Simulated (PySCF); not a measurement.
FeCp(CO)2(vinyl), C9H8FeO2 (singlet state).
SMILES: `C=[CH][Fe+]1234(<-[C-]#[O+])(<-[C-]#[O+])<-[cH]5[cH]->1[cH]->2[cH-]->3[cH]->45`

The calculation used TDDFT wB97X-D/def2-SVPD, vertical, gas phase, core orbitals frozen in the response (PySCF 2.14.0, density-fitted response routines). Isolated species at its PBE0-D3(BJ)/def2-SVP geometry, gas phase.

Broadening: Gaussians 0.3 eV wide at half height, area fixed by f = 4.319×10⁻⁹ ∫ε dν̃. The width is an assumption, not a result. The curve ends short of the highest state used, and states not computed would add to its high-energy end.

| λ (nm) | ε (L mol⁻¹ cm⁻¹) |
| --- | --- |
| 241.2 | 492 |
| 249.5 | 132 |
| 257.8 | 286 |
| 266.1 | 602 |
| 274.3 | 521 |
| 282.6 | 171 |
| 290.9 | 35 |
| 299.2 | 55 |
| 307.5 | 101 |
| 315.8 | 122 |
| 324.0 | 200 |
| 332.3 | 405 |
| 340.6 | 606 |
| 348.9 | 678 |
| 357.2 | 662 |
| 365.5 | 586 |
| 373.7 | 439 |
| 382.0 | 263 |
| 390.3 | 125 |
| 398.6 | 49 |
| 406.9 | 16 |
| 415.2 | 4 |
| 423.4 | 1 |
| 431.7 | 0 |

Task: Where are the band maxima, and which computed states make them?

Result: 351 nm (3.54 eV), ε about 680, made up of S2 (37%) and S3 (60%); 269 nm (4.61 eV), ε about 640, made up of S6 (73%) and S7 (24%) (ε in L mol⁻¹ cm⁻¹; maxima over ε = 5, shares over 10%). At its high-energy end, 5.14 eV, the curve is still rising (ε about 490, from S9 and S10). The states used: S1 3.32 eV (f 0.0009); S2 3.41 eV (f 0.0047); S3 3.63 eV (f 0.0058); S4 3.92 eV (f 0.0002); S5 4.01 eV (f 0.0009); S6 4.58 eV (f 0.0053); S7 4.68 eV (f 0.0020); S8 4.84 eV (f 0.0010); S9 5.23 eV (f 0.0047); S10 5.37 eV (f 0.0071); S11 5.42 eV (f 0.0019); S12 5.46 eV (f 0.0020); S13 5.58 eV (f 0.0090); S14 5.64 eV (f 0.0090); S15 5.74 eV (f 0.0030).

Task: Coming from long wavelengths, where does ε first pass 100 L mol⁻¹ cm⁻¹?

Result: At about 392 nm (3.16 eV), 0.16 eV below S1.

Task: On this curve, what absorbance would a 10⁻³ mol/L sample give at 254 nm over a 1 cm path?

Result: 254 nm is 4.881 eV, where ε is about 180 L mol⁻¹ cm⁻¹, so A = ε c l ≈ 0.18 (Beer–Lambert, with the gas-phase spectrum and the assumed width).

Task: What would ε be at 3.54 eV, the highest of these maxima, with half the width (0.15 eV)?

Result: About 513 L mol⁻¹ cm⁻¹ against 680, a factor of about 0.8; a lone state at its own centre would give exactly 2.

Cost: the TDDFT wB97X-D/def2-SVPD run behind this (20 atoms in its input) took 4.5 min (wall time) on one thread of Arm Neoverse V1, with a peak memory of 1.8 GiB. The host was shared with other jobs.
